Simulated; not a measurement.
trans-[VBr2(NCMe)4]2+ (C₈H₁₂Br₂N₄V²⁺). Total charge 2; doublet. Geometry r2SCAN-D4/def2-SVP; atoms count from 1.

```xyz
27

Br    1.031   -1.435    1.506
Br   -1.033    1.438   -1.509
C    -1.542    1.436    2.427
C    -2.232    2.074    3.517
C     1.542   -1.438   -2.426
C     2.236   -2.081   -3.510
C    -2.431   -2.078   -0.320
C    -3.516   -3.012   -0.467
C     2.427    2.083    0.316
C     3.513    3.016    0.463
N    -0.986    0.920    1.548
N     0.985   -0.917   -1.551
N    -1.554   -1.326   -0.203
N     1.552    1.331    0.199
V    -0.001    0.002   -0.002
H    -2.464    1.332    4.297
H    -3.170    2.525    3.153
H    -1.597    2.864    3.949
H     3.273   -2.302   -3.211
H     2.245   -1.421   -4.392
H     1.729   -3.024   -3.771
H    -3.160   -4.034   -0.259
H    -3.911   -2.967   -1.494
H    -4.322   -2.761    0.240
H     4.082    2.786    1.379
H     3.118    4.042    0.529
H     4.186    2.946   -0.406
```

Single mean-field runs in def2-TZVP are fitted with def2-universal-jkfit.

(1) Estimate the Mulliken populations from the PBE0/def2-TZVP orbitals of the program.

(2) Where does the spin sit?

(3) And the Mayer bond orders between heavy atoms (over 0.3)?

Results:

(1) 
```csv
atom,charge (e),spin (α − β),d electrons
Br1,0.01,-0.19,–
Br2,0.01,-0.19,–
C3,0.05,0.05,–
C4,-0.25,0.00,–
C5,0.05,0.05,–
C6,-0.25,0.00,–
C7,0.05,0.05,–
C8,-0.25,0.00,–
C9,0.05,0.05,–
C10,-0.25,0.00,–
N11,0.08,-0.07,–
N12,0.08,-0.07,–
N13,0.08,-0.07,–
N14,0.08,-0.07,–
V15,-0.13,1.43,3.36
H16,0.22,0.00,–
H17,0.22,0.00,–
H18,0.21,0.00,–
H19,0.21,0.00,–
H20,0.22,0.00,–
H21,0.21,0.00,–
H22,0.22,0.00,–
H23,0.22,0.00,–
H24,0.21,0.00,–
H25,0.22,0.00,–
H26,0.21,0.00,–
H27,0.21,0.00,–
```
Mulliken values depend strongly on the basis.

(2) Summed by element: Br -0.38, C 0.18, N -0.26, V 1.43, H 0.02, of 1 unpaired in all. Largest on single atoms: V15 1.43, Br2 -0.19, Br1 -0.19.

(3) Br1–V15 1.57 (2.32 Å); Br2–V15 1.57 (2.32 Å); N11–V15 0.64 (2.05 Å); N12–V15 0.64 (2.05 Å); N13–V15 0.64 (2.05 Å); N14–V15 0.64 (2.05 Å); C3–C4 0.98 (1.44 Å); C3–N11 2.61 (1.16 Å); C5–C6 0.98 (1.44 Å); C5–N12 2.61 (1.16 Å); C7–C8 0.98 (1.44 Å); C7–N13 2.61 (1.16 Å); C9–C10 0.98 (1.44 Å); C9–N14 2.61 (1.16 Å).
